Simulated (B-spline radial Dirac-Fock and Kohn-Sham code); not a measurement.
Form factor and incoherent scattering function of U⁶⁴⁺

System: uranium as U⁶⁴⁺ in the configuration [Ar] 3d10.

These are calculated numbers from a radial atomic solver; the model is Dirac-Fock densities. f₀ is the Fourier transform of the spherical electron density, S the Waller-Hartree incoherent function, and s = sin θ/λ. The electron scattering factor follows from the Mott-Bethe formula f_e = 0.023934 Å⁻¹·(Z − f₀)/s².

```tsv
s (Å⁻¹)	f₀	S	f_e (Å)
0	28.000	0.000	–
0.05	27.992	0.007	612.787
0.1	27.968	0.027	153.254
0.15	27.928	0.060	68.155
0.2	27.873	0.107	38.371
0.25	27.801	0.167	24.584
0.3	27.715	0.239	17.096
0.35	27.612	0.325	12.580
0.4	27.495	0.423	9.649
0.45	27.363	0.533	7.640
0.5	27.217	0.655	6.202
0.6	26.882	0.933	4.329
0.7	26.493	1.254	3.200
0.8	26.053	1.614	2.466
0.9	25.567	2.009	1.963
1	25.038	2.437	1.603
1.1	24.471	2.892	1.336
1.2	23.871	3.370	1.132
1.4	22.587	4.379	0.848
1.6	21.224	5.434	0.662
1.8	19.819	6.505	0.533
2	18.406	7.571	0.440
2.5	15.027	10.098	0.295
3	12.119	12.329	0.212
3.5	9.829	14.240	0.161
4	8.145	15.869	0.125
5	6.152	18.472	0.082
6	5.155	20.435	0.058
```

f₀ starts at the number of electrons, 28, and has fallen to half at s ≈ 2.68 Å⁻¹. The sum of ⟨r²⟩ over the electrons is 0.4332 bohr². For an ion f_e diverges as s goes to zero, because of the net charge.
